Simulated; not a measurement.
Results of a calculation; reference values are marked as such.
Q: These are the eigenvalues of the occupied orbitals of an atom or ion with whole-number occupations (hartree). Code: a radial shooting solver on a logarithmic mesh with Libxc functionals. Model: scalar-relativistic Kohn-Sham, SCAN, spin-unpolarised, spherical densities, finite nucleus; meta-GGA in the generalised Kohn-Sham scheme; Fermi nuclear charge, rms radius of each element as measured or else 0.836 A^(1/3) + 0.57 fm.

| orbital | eigenvalue |
|---|---|
| 1s | -4986.296 |
| 2s | -958.7818 |
| 2p | -778.0118 |
| 3s | -249.0967 |
| 3p | -199.4810 |
| 3d | -160.3918 |
| 4s | -67.61029 |
| 4p | -51.39610 |
| 4d | -36.43933 |
| 4f | -21.17342 |
| 5s | -17.02250 |
| 5p | -11.87164 |
| 5d | -6.77597 |
| 6p | -2.62237 |
| 5f | -2.07726 |
| 6d | -1.39487 |

Which element is it, and in what charge state? The configuration may be excited.

A: Z = 98, californium, charge +4: Cf4+ in [Xe] 4f14 5d10 5f8 6p6 6d2. The list shows which subshells hold electrons but not how many an open one holds; the 1s level, -4986.3 hartree, gives Z - s = 99.9 by -(Z - s)^2/2, which with screening and relativity narrows Z to a few neighbours, and the depths of the outer levels then fix element, charge and occupations together.

Time and hardware: the run behind this took 0.16 s on one thread (processor not recorded).
